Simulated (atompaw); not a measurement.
## Pt: PAW (atompaw) pseudisation with PBE, scalar-relativistic reference atom.

Input for atompaw 4.2.0.5:

```
Pt 78
GGA-PBE scalarrelativistic loggrid 2001 logderivrange -10 5 376
6 6 5 4 0 0
6 0 0.5
6 1 0.5
5 2 9
0 0 0
c
c
c
c
v
v
c
c
c
v
v
c
c
v
c
2
1.95 1.70 1.50 1.40
n
n
y
0.5
n
bloechl besselshape
3 0 vpsmatchnc
PWSCFOUT
UPFDX 0.0125d0 UPFXMIN -7.d0 UPFZMESH 78.d0
END
```

Command:

```bash
atompaw < Pt.input > Pt.log
```

Resulting log (summary file):

```
[... start of the log left out ...]

 Radial integration grid is logarithmic
 r0 =   8.7953405E-05 h =   6.8603656E-03   n =      2001 rmax =   8.0000000E+01

 Scalar relativistic calculation

 SCatom converged in   5 iterations
   nz     =  78.00
   delta  =       4.008337949649E-16

 Valence Electron Orbital energies:
  n  l      occupancy      energy
   5  0      2.0000000E+00 -7.5637762E+00
   6  0      5.0000000E-01 -4.7478183E-01
   5  1      6.0000000E+00 -4.1985791E+00
   6  1      5.0000000E-01 -1.0313783E-01
   5  2      9.0000000E+00 -5.2908190E-01

 Total energy
   Total                    :   -36826.85135009029182
   Valence                  :     -916.16759075616608

 PAW parameters:
       lmax =            2
         rc =    1.9552635383324175
        irc =         1460
   rc_shape =    1.7045668984823259
    rc_vloc =    1.5065431143936074
    rc_core =    1.4066484608897221

iter nodes cp cpmin cpmax 999 0 -8.5346045E+01 -1.0000000E+02 -8.4960165E+01
iter nodes del 999 0 1503.5624263755592
bsolv iter cp 1000 -85.195084190954574
iter nodes cp cpmin cpmax 1000 0 -8.5195084E+01 -1.0000000E+02 -8.4960165E+01
iter nodes del 1000 0 1108.5539601669445
terminating projector 1000
```

The run stopped because the iteration for the Blöchl projector did not settle.

The run took about 9.4 s on one core of a shared server CPU.
